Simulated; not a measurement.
## Molecular dynamics of BFH₅NO₂

Input:

```yaml
crystal:
  periodic: [false, false, false]
  atoms:
    - { symbol: B, position_ang: [-0.331176, 0.249493, -0.157274] }
    - { symbol: F, position_ang: [0.889887, -0.759869, -1.249551] }
    - { symbol: O, position_ang: [0.033287, 1.5642, -0.445479] }
    - { symbol: O, position_ang: [-1.628278, -0.190573, -0.349559] }
    - { symbol: H, position_ang: [0.974381, -0.997137, -0.062137] }
    - { symbol: "N", position_ang: [0.398221, -0.562617, 0.960086] }
    - { symbol: H, position_ang: [0.969562, 1.611728, -0.717432] }
    - { symbol: H, position_ang: [-2.047412, 0.321683, -1.067923] }
    - { symbol: H, position_ang: [0.948753, -0.012171, 1.629063] }
    - { symbol: H, position_ang: [-0.207023, -1.224938, 1.460405] }
basis:
  gaussian: { orbitals: cc-pVDZ }
hamiltonian:
  xc: blyp
  dispersion: d4
md:
  timestep: 0.5
  n_steps: 200
  ensemble: nve
  temperature: 100.0
  initial_velocities: maxwell_boltzmann
  seed: 9424
```

Run as:

```bash
$ dft run input.yaml --threads 2 --pin off --max-ram 3072MiB --backend cpu --events-out ev --progress --plain --runs-dir out
```

It starts at the highest image of a converged band. Of that band: The profile has 2 maxima (images 1, 5) with wells between them (image 3): this band takes more than one step, which may be the mechanism or a detour left from its start path. A structure lower than the first end lies on the path between it and the top, so the climb from that side starts below the end, which may itself be a saddle point or a shallow side well. A vibrational analysis at the climbing image gives one clearly imaginary mode, 812i cm⁻¹: a first-order saddle point.

Output, in part (step lines, the closing report, with atoms numbered from 0):

```
md step     0: t =     0.00 fs  T =   100.0 K  F+E_penalty+E_count = -9060.92441213 eV  E_kin = 0.103408 eV  conserved = -9060.82100413 eV  (28 SCF iters)
md step     1: t =     0.50 fs  T =    98.5 K  F+E_penalty+E_count = -9060.92284391 eV  E_kin = 0.101874 eV  conserved = -9060.82096971 eV  (32 SCF iters)
md step     2: t =     1.00 fs  T =    94.6 K  F+E_penalty+E_count = -9060.91868297 eV  E_kin = 0.097797 eV  conserved = -9060.82088624 eV  (32 SCF iters)
md step     3: t =     1.50 fs  T =    89.4 K  F+E_penalty+E_count = -9060.91323199 eV  E_kin = 0.092443 eV  conserved = -9060.82078901 eV  (32 SCF iters)
md step     4: t =     2.00 fs  T =    84.4 K  F+E_penalty+E_count = -9060.90802082 eV  E_kin = 0.087307 eV  conserved = -9060.82071428 eV  (32 SCF iters)
md step     5: t =     2.50 fs  T =    80.8 K  F+E_penalty+E_count = -9060.90423411 eV  E_kin = 0.083547 eV  conserved = -9060.82068688 eV  (32 SCF iters)
md step     6: t =     3.00 fs  T =    78.9 K  F+E_penalty+E_count = -9060.90231575 eV  E_kin = 0.081603 eV  conserved = -9060.82071284 eV  (32 SCF iters)
md step     7: t =     3.50 fs  T =    78.4 K  F+E_penalty+E_count = -9060.90186904 eV  E_kin = 0.081090 eV  conserved = -9060.82077919 eV  (32 SCF iters)
[... lines left out ...]
Total energy: -9061.08780457 eV, -332.9888349920 hartree
Atom 0 at    -0.588497     0.505337     0.280175 Å, force     0.072805    -0.542871    -0.625429 eV/Å
Atom 1 at     1.522466    -1.361862    -1.923777 Å, force    -0.110782     0.114577     0.185146 eV/Å
Atom 2 at    -0.216927     1.740331    -0.234677 Å, force     0.684556     0.139252     0.428945 eV/Å
Atom 3 at    -1.780397    -0.021563    -0.189728 Å, force    -0.306516     0.226654     0.330819 eV/Å
Atom 4 at     1.154443    -1.265297    -1.059311 Å, force    -0.050397     0.008010     0.176066 eV/Å
Atom 5 at     0.222230    -0.380808     1.090556 Å, force     0.318160     0.276246     0.122113 eV/Å
Atom 6 at     0.708335     1.981010     0.004980 Å, force    -0.426397     0.005285    -0.070469 eV/Å
Atom 7 at    -2.261953     0.691451    -0.655893 Å, force    -0.024307    -0.166560    -0.141394 eV/Å
Atom 8 at     0.990679     0.001173     1.664967 Å, force    -0.292254    -0.166468    -0.241418 eV/Å
Atom 9 at    -0.284912    -1.111218     1.607816 Å, force     0.135133     0.105875    -0.164379 eV/Å
Dipole moment:     0.052243     0.298351     0.685484 e Å
```

The steps, from the saved trajectory:

| time (fs) | T (K) | potential energy less start (eV) | conserved less start (meV/atom) |
| --- | --- | --- | --- |
| 0.0 | 100 | 0.000 | 0.00 |
| 3.0 | 79 | 0.022 | 0.03 |
| 6.0 | 69 | 0.032 | 0.03 |
| 9.0 | 95 | 0.005 | 0.01 |
| 12.0 | 133 | -0.034 | 0.03 |
| 15.0 | 171 | -0.073 | 0.01 |
| 18.0 | 193 | -0.096 | 0.01 |
| 21.0 | 230 | -0.134 | 0.03 |
| 24.0 | 300 | -0.207 | 0.01 |
| 27.0 | 352 | -0.261 | 0.01 |
| 30.0 | 374 | -0.283 | 0.02 |
| 33.0 | 392 | -0.302 | 0.02 |
| 36.0 | 414 | -0.325 | 0.01 |
| 39.0 | 425 | -0.336 | 0.02 |
| 42.0 | 423 | -0.334 | 0.02 |
| 45.0 | 419 | -0.330 | 0.01 |
| 48.0 | 419 | -0.330 | 0.02 |
| 51.0 | 424 | -0.335 | 0.01 |
| 54.0 | 406 | -0.316 | 0.01 |
| 57.0 | 378 | -0.287 | 0.03 |
| 60.0 | 377 | -0.286 | 0.02 |
| 63.0 | 372 | -0.281 | 0.00 |
| 66.0 | 325 | -0.232 | 0.02 |
| 69.0 | 282 | -0.188 | 0.02 |
| 72.0 | 274 | -0.180 | 0.01 |
| 75.0 | 284 | -0.190 | 0.03 |
| 78.0 | 297 | -0.203 | 0.01 |
| 81.0 | 284 | -0.190 | 0.01 |
| 84.0 | 273 | -0.179 | 0.03 |
| 87.0 | 285 | -0.191 | 0.01 |
| 90.0 | 264 | -0.170 | 0.01 |
| 93.0 | 229 | -0.133 | 0.03 |
| 96.0 | 240 | -0.145 | 0.01 |
| 99.0 | 257 | -0.162 | 0.01 |

All steps were run. The conserved energy stayed within 0.041 meV per atom of its start (net change 0.0055 meV per atom), so the integration is sound. The kinetic energy rose, since the run started high on the potential surface and went downhill. It ends in pieces (BH4NO2 + FH), so much of that is their flight and rotation, not heat. A run of 0.1 ps of so small a system gives no equilibrium averages. The orbitals stay closed-shell, which can raise the energy where a bond breaks towards radicals; this wasn't checked here.

Between its relaxed ends the band would form B1–N6, F2–H5 and break B1–F2, H5–N6. These pairs go: B1–N6 1.56 → 1.45 Å, F2–H5 1.21 → 0.94 Å, B1–F2 1.92 → 3.58 Å, H5–N6 1.25 → 2.50 Å. In the last frame they stand as after the step (other bonds may differ from the relaxed reactants and products). It ends as BH4NO2 + FH. Pairs count as bonded within 1.25 times the sum of covalent radii (0.12 Å more for H–H).

Last frame:

```xyz
10
Properties=species:S:1:pos:R:3
B -0.589 0.505 0.280
F 1.522 -1.362 -1.924
O -0.217 1.740 -0.235
O -1.780 -0.022 -0.190
H 1.154 -1.265 -1.059
N 0.222 -0.381 1.091
H 0.708 1.981 0.005
H -2.262 0.692 -0.656
H 0.991 0.001 1.665
H -0.285 -1.111 1.608
```

Time of the run: 2.4 min on 2 threads of Intel(R) Xeon(R) 6975P-C (Granite Rapids), with other jobs on the host, peak memory 0.14 GiB.
